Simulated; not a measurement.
`[CH3][Ge]([OH])([F])[F]` → `[CH3][Ge][F]` + `OF` at 400 K and 1 bar (germylene formation by 1,1-elimination).

Computed with an electronic-structure code on PBE0-D4/def2-TZVP structures; ΔE is electronic, products minus reactants. CCSD(T)/CBS is the MP2 limit (def2-TZVPP, def2-QZVPP) plus CCSD(T) − MP2 in def2-TZVPP, frozen cores. This one scheme is used for every species. For Ge outer-core shells are correlated without core-valence functions, which leaves a few kJ/mol of doubt a bond. Scalar relativity is left out up to krypton. Each species was taken in one conformer, which may not be the lowest.

```
                  species  CCSD(T)/CBS energy (Eh)  H − E (kJ/mol)  S (J/(mol·K))
`[CH3][Ge]([OH])([F])[F]`              -2391.46120           179.4          391.4
           `[CH3][Ge][F]`              -2215.78112           118.9          321.3
                     `OF`               -175.42775            51.1          236.7
```

H − E and S are ideal-gas, rigid-rotor, harmonic terms from PBE0-D4/def2-TZVP, for one conformer and one mirror image of each species. 1 Eh = 2625.50 kJ/mol, R = 8.31446 J/(mol·K).

By hand: ΔE, ΔH, ΔS and ΔG.

ΔE = (-2215.78112) + (-175.42775) − (-2391.46120) = 0.25233 Eh = 662.5 kJ/mol. Δ(H − E) = 118.9 + 51.1 − 179.4 = -9.4, so ΔH = 653.1 kJ/mol. ΔS = 321.3 + 236.7 − 391.4 = 166.6 J/(mol·K). ΔG = 653.1 − 400 × (166.6)/1000 = 586.5 kJ/mol.

By hand: the equilibrium constant, and the temperature at which ΔG would vanish if ΔH and ΔS stayed fixed.

log₁₀ K = −ΔG/(RT ln 10) = -76.6. ΔG = 0 at ΔH/ΔS = 3920 K, far beyond where these terms or the molecules hold.

The number of gas molecules changes by +1, which sets the sign of ΔS. A doubt of 5 kJ/mol in ΔE shifts log₁₀ K by 0.7 here. Other conformers and mirror images would add mixing entropy, several J/(mol·K) or more a flexible species. These are equilibria of isolated gas molecules and say nothing of rates. Largest T1 diagnostic: 0.013 (customary marks: 0.02 for closed shells, 0.045 for open ones).

Wall-clock times of runs on species here (3 to 9 atoms): PBE0-D4/def2-TZVPP single point (3 runs), 0.3 to 2.6 s each on 2 to 4 threads; CCSD(T)/def2-QZVPP single point, 5 s on 2 threads; PBE0-D4/def2-TZVP relaxation (3 runs), 2.3 to 28 s each on 2 to 4 threads; MP2/def2-QZVPP single point (2 runs), 11 to 16 s each on 2 to 4 threads; CCSD(T)/def2-TZVPP single point (3 runs), 1 s to 2.4 min each on 2 to 4 threads; PBE0-D4/def2-TZVP vibrational analysis (3 runs), 3.3 s to 1.7 min each on 2 to 4 threads. The processor was AMD EPYC 7R13 (where recorded). Some hosts were shared, so the times are rough. The program was a development build.
